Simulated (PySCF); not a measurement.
Ionisation energy of Rf⁷⁸⁺ by level of theory

Rf⁷⁸⁺ [Ar] 3d8 [3d3/2^4 3d5/2^4, M_J = 4] → Rf⁷⁹⁺ [Ar] 3d7 [3d3/2^4 3d5/2^3, M_J = 9/2], as a difference of total energies. All numbers are calculated (PySCF 2.14, the two-component X2C-1e Hamiltonian, in an even-tempered Gaussian basis (15 s from 31 bohr⁻², ratio 2.8; 13 p from 41 bohr⁻², ratio 2.8; 8 d from 41 bohr⁻², ratio 2.8; 3 f from 140 bohr⁻², ratio 3)). Correlated levels: [Ne] frozen; the 60 highest virtual spinors dropped. "Screened" scales the spin-orbit matrix elements by Boettger's factors to mimic the two-electron term; Breit and QED terms are absent.

| method | ionisation energy (eV) |
| --- | --- |
| GHF (spin-free) | 10705.0 |
| GMP2 (spin-free) | 10706.3 |
| GHF (screened spin-orbit) | 10567.7 |
| GMP2 (screened spin-orbit) | 10568.8 |

Breit and QED terms and the two-electron picture change are absent.

The spin-free rows relax to the high-spin LS determinant and lack the spin-orbit shift.

The labels give the starting determinants; with spin-orbit coupling the two ends relaxed to ⟨J²⟩ = 20.00, ⟨L²⟩ = 13.71, ⟨S²⟩ = 1.96 and ⟨J²⟩ = 24.75, ⟨L²⟩ = 16.98, ⟨S²⟩ = 2.59.

For comparison: 10560 ± 120 eV (theoretical estimate listed by NIST; NIST Atomic Spectra Database, ionization energies).
